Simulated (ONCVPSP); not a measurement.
Building the ONCV potential for polonium (PBEsol, scalar-relativistic).

The input file (ONCVPSP 4.0.1):

```
# ATOM AND REFERENCE CONFIGURATION
# atsym  z   nc   nv     iexc    psfile
  Po 84.00   13    2  -116133      upf
#
#   n    l    f
    1    0    2.00
    2    0    2.00
    2    1    6.00
    3    0    2.00
    3    1    6.00
    3    2   10.00
    4    0    2.00
    4    1    6.00
    4    2   10.00
    4    3   14.00
    5    0    2.00
    5    1    6.00
    5    2   10.00
    6    0    1.75
    6    1    4.25
#
# PSEUDOPOTENTIAL AND OPTIMIZATION
# lmax
    2
#
#   l,   rc,      ep,       ncon, nbas, qcut
    0    1.40    0.00    5    8    5.20
    1    2.55    0.00    4    8    2.80
    2    2.40    0.31    4    9    4.40
#
# LOCAL POTENTIAL
# lloc, lpopt,  rc(5),   dvloc0
    4    5    0.90    2.00
#
# VANDERBILT-KLEINMAN-BYLANDER PROJECTORs
# l, nproj, debl
    0    1    1.90
    1    2    3.20
    2    2    2.40
#
# MODEL CORE CHARGE
# icmod, fcfact, rcfact
    0    0.00    0.00
#
# LOG DERIVATIVE ANALYSIS
# epsh1, epsh2, depsh
   -2.00    5.00    0.02
#
# OUTPUT GRID
# rlmax, drl
    6.00    0.01
#
# TEST CONFIGURATIONS
# ncnf
    4
# nvcnf
#   n    l    f
    2
    6    0    2.00
    6    1    4.00
#
    2
    6    0    2.00
    6    1    3.00
#
    2
    6    0    2.00
    6    1    2.00
#
    2
    6    0    1.00
    6    1    4.00
#
```

Command:

```bash
oncvpsp.x < Po.dat > Po.out
```

Resulting log (shortened: citation, most of the input echo, consistency checks and plot data are left out):

```
ONCVPSP  (Optimized Norm-Conservinng Vanderbilt PSeudopotential)
scalar-relativistic version 4.0.1

#   n    l    f        energy (Ha)
    1    0    2.00    -3.4272204E+03
    2    0    2.00    -6.1856972E+02
    2    1    6.00    -5.2754629E+02
    3    0    2.00    -1.5013234E+02
    3    1    6.00    -1.2422957E+02
    3    2   10.00    -9.8649487E+01
    4    0    2.00    -3.4914723E+01
    4    1    6.00    -2.6431885E+01
    4    2   10.00    -1.6874312E+01
    4    3   14.00    -6.3799596E+00
    5    0    2.00    -6.3337756E+00
    5    1    6.00    -3.9165824E+00
    5    2   10.00    -1.2349775E+00
    6    0    1.75    -6.3296185E-01
    6    1    4.25    -2.1366547E-01

Reference configufation results
  iterations    24
  all-electron total energy (Ha)   -2.21867937D+04

Begin loop to  construct optimized pseudo wave functions
and semi-local pseudopoentials for all angular momenta

Calculating optimized projector #   1

 for l=   0

    Fraction of norm inside rc  0.145011
    Optimizing pswf for qcut=   5.19 a_B^-1,  ecut=  13.48 Ha

optimize: ERROR ps0norm > uunorm, code will stop
```

The run stopped because the continuity conditions at rc already need more norm inside rc than the all-electron wave has, so norm conservation cannot be met.

The run took about 0.25 s on one core of a shared server CPU.
